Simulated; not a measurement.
Trend from Ac+ to Lr+: ionisation energy by Delta-SCF between NIST ground configurations, and size. Calculated with a radial shooting solver on a logarithmic mesh with Libxc functionals: non-relativistic Kohn-Sham, PBE, spin-unpolarised, spherical densities, point nucleus.

\begin{tabular}{lrrrrrrrr}
species & configuration & IE (eV) & NIST (eV) & kind & -e(HOMO) (eV) & outermost & <r> outermost (bohr) & r at 0.001 e/bohr^3 (bohr) \\ \hline
Ac+ & [Rn] 7s2 & 10.876 & 11.75 & semi-emp. & 8.463 (7s) & 7s & 4.32 & 5.40 \\
Th+ & [Rn] 6d1 7s2 & 3.003 & 12.1 & exp. & 8.960 (7s) & 7s & 4.12 & 5.32 \\
Pa+ & [Rn] 5f2 7s2 & 8.711 & 11.9 & semi-emp. & 8.705 (7s) & 7s & 4.19 & 5.31 \\
U+ & [Rn] 5f3 7s2 & 3.238 & 11.6 & exp. & 8.806 (7s) & 7s & 4.14 & 5.27 \\
Np+ & [Rn] 5f4 6d1 7s1 & 3.544 & 11.5 & semi-emp. & 7.933 (7s) & 7s & 4.25 & 4.87 \\
Pu+ & [Rn] 5f6 7s1 & 9.917 & 11.5 & semi-emp. & 7.537 (7s) & 7s & 4.37 & 4.72 \\
Am+ & [Rn] 5f7 7s1 & 10.000 & 11.7 & semi-emp. & 7.598 (7s) & 7s & 4.34 & 4.70 \\
Cm+ & [Rn] 5f7 7s2 & -1.049 & 12.4 & semi-emp. & 9.151 (7s) & 7s & 3.98 & 5.16 \\
Bk+ & [Rn] 5f9 7s1 & 10.155 & 11.9 & semi-emp. & 7.713 (7s) & 7s & 4.27 & 4.65 \\
Cf+ & [Rn] 5f10 7s1 & 10.228 & 12.0 & semi-emp. & 7.767 (7s) & 7s & 4.23 & 4.64 \\
Es+ & [Rn] 5f11 7s1 & 10.299 & 12.2 & semi-emp. & 7.820 (7s) & 7s & 4.20 & 4.62 \\
Fm+ & [Rn] 5f12 7s1 & 10.368 & 12.4 & semi-emp. & 7.871 (7s) & 7s & 4.17 & 4.60 \\
Md+ & [Rn] 5f13 7s1 & 10.434 & 12.4 & semi-emp. & 7.921 (7s) & 7s & 4.15 & 4.59 \\
No+ & [Rn] 5f14 7s1 & 10.500 & 12.93 & theory & 7.970 (7s) & 7s & 4.12 & 4.57 \\
Lr+ & [Rn] 5f14 7s2 & 12.418 & 14.54 & theory & 9.639 (7s) & 7s & 3.77 & 5.00 \\
\end{tabular}

Reference values: NIST Atomic Spectra Database (exp. = measured, semi-emp. = semi-empirical, theory = theoretical value adopted there). Relativity is left out here, which matters for elements this heavy. Spin polarisation and multiplet splitting are left out, so open shells lie too high by an amount that depends on their filling.

Beside tabulated values, note that spin-unpolarised runs miss the spin-polarisation part of the exchange energy of open shells.

Cost: 30 timed runs behind this needed 0.12 to 0.15 s of wall time each (median 0.14 s), on one thread (processor not recorded).
